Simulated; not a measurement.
Bh, 107 electrons, occupied as [Rn] 5f14 6d5 7s2 (the NIST ground configuration).

All-electron calculation, scalar-relativistic Kohn-Sham, revPBE, spin-unpolarised, spherical densities, finite nucleus; Fermi nuclear charge, rms radius 5.97 fm (estimated from 0.836 A^(1/3) + 0.57 fm). Program: a radial shooting solver on a logarithmic mesh with Libxc functionals.

Energy parts (eV):
| part | energy |
|---|---|
| total | -1128744.62 |
| kinetic | 1439629.06 |
| electron-nucleus | -2959596.65 |
| Hartree | 408257.03 |
| exchange-correlation | -17034.05 |

Orbitals (lengths in bohr, moments of r in powers of bohr; <r^-3> diverges for s and p1/2; r(max) is where P^2 peaks):
orbital  occ.  eigenvalue (eV)  <r^-3>    r(max)       <r^4>      <r>
1s          2        -169867.2       -  0.005939   8.307e-08  0.01069
2s          2        -33817.78       -   0.03747  0.00001044  0.04483
2p          6        -26210.22   93240   0.03389  0.00001160  0.04412
3s          2        -8940.178       -    0.1077   0.0003689   0.1165
3p          6        -6895.044   24050    0.1147   0.0005119   0.1247
3d         10        -5528.252    2257   0.09467   0.0004075   0.1146
4s          2        -2480.517       -    0.2386    0.006967   0.2489
4p          6        -1817.245    6832    0.2632     0.01076   0.2757
4d         10        -1296.408   600.5    0.2657     0.01311   0.2846
4f         14        -794.3707   140.4    0.2251     0.01239   0.2720
5s          2        -607.7657       -    0.4790      0.1056   0.4966
5p          6        -390.4997    1871    0.5431      0.1872   0.5697
5d         10        -205.6098   142.0    0.6002      0.3374   0.6490
5f         14         -36.1913   21.53    0.6858       1.206   0.8301
6s          2         -97.4287       -    0.9749       2.167    1.052
6p          6         -43.6866   321.4     1.188       5.912    1.331
6d          5          -4.3667   10.42     1.660       70.32    2.212
7s          2          -7.2180       -     2.438       142.7    2.883
7p          0          -1.1104   14.25     3.843        1873    5.156

The highest occupied level is 6d at -4.367 eV. For comparison, the ionisation energy in NIST's Atomic Spectra Database is 7.7 eV (semi-empirical). In exact Kohn-Sham theory the highest level is minus the ionisation energy, but local and semilocal functionals leave it too shallow, through self-interaction and a potential that decays too fast; potentials with the right tail come closer. The electron density at the nucleus is 2.569e+07 e/bohr^3 (large components only).

Beside tabulated values, note that spin-unpolarised runs miss the spin-polarisation part of the exchange energy of open shells, and scalar-relativistic runs lack spin-orbit coupling.

Cost: the run behind this took 0.28 s of wall time on one thread (processor not recorded).
